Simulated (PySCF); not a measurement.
Computed properties of cyclobutene (C4H6), SMILES C1=CCC1

cyclobutene (C₄H₆), SMILES C1=CCC1. Geometry optimised at B3LYP-D3(BJ)/def2-SVP. The values are those of a single conformer. All values are computed for the isolated molecule unless a solvent is named; none is compared with measurement here.

**Structure.** The optimised structure has C2v symmetry. All 24 harmonic modes at B3LYP-D3(BJ)/def2-SVP (PySCF) are real, so it is a minimum. With heavy atoms numbered as in [CH:1]1=[CH:2][CH2:3][CH2:4]1, the shortest bond between them is C1–C2 at 1.344 Å and the longest C3–C4 at 1.570 Å.

**Vibrations.** The strongest infrared lines (harmonic, unscaled, degenerate partners summed) lie at 3091 cm⁻¹ (46 km/mol, H 90 %, C 10 %), 646 cm⁻¹ (42 km/mol, H 94 %), 3038 cm⁻¹ (40 km/mol, H 95 %). The softest mode is at 324 cm⁻¹ and the zero-point energy is 54.0 kcal/mol.

**Electronic structure.** r2SCAN/def2-TZVP (PySCF) places the frontier levels at -6.20 and -0.38 eV, a gap of 5.82 eV, and gives a dipole moment of 0.18 D and a mean polarisability of 45.8 bohr³. PBE/def2-TZVP (PySCF) at the same geometry gives -6.03 and -0.62 eV, so its gap is 0.41 eV narrower. An orbital gap is neither the optical nor the fundamental gap.

**Excitations.** TDA-ωB97X/def2-SVPD (PySCF) has S1 at 7.59 eV (163 nm, f = 0.017, weak); the most intense of the 10 singlets computed lies at 7.64 eV (f = 0.32). T1 (TDA) is at 4.31 eV, 3.28 eV under S1. TDA-PBE/def2-SVPD (PySCF) puts S1 at 6.49 eV. No vertical singlet excitation falls in the visible range (under 3.1 eV).

**NMR.** GIAO shifts at HF/pcSseg-1 (PySCF) (non-relativistic, atoms alike by connectivity averaged): ¹³C from 31.8 to 149.8 ppm against TMS; ¹H from 2.8 to 6.6 ppm against TMS.
